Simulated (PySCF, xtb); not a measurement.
Se(SH)(SMe) (CH4S2Se), SMILES [Se](SC)S. Other conformers were not sampled.

Harmonic wavenumbers (cm⁻¹) from xtb with GFN2-xTB at its own minimum, in rising order: 63, 110, 156, 186, 253, 340, 392, 702, 731, 936, 942, 1312, 1439, 1443, 2378, 3034, 3043, 3065.

Question: What does PBE-D3(BJ)/def2-SVP run with PySCF 2.14.0 give at its own minimum? (The exact figures need the calculation; the answer reports its results.)

Answer: 70, 138, 171, 208, 318, 341, 383, 680, 758, 922, 925, 1266, 1380, 1398, 2574, 2973, 3084, 3098. Paired by order, the mean absolute difference is 39 cm⁻¹ and the zero-point energies are 29.3 and 29.6 kcal/mol.
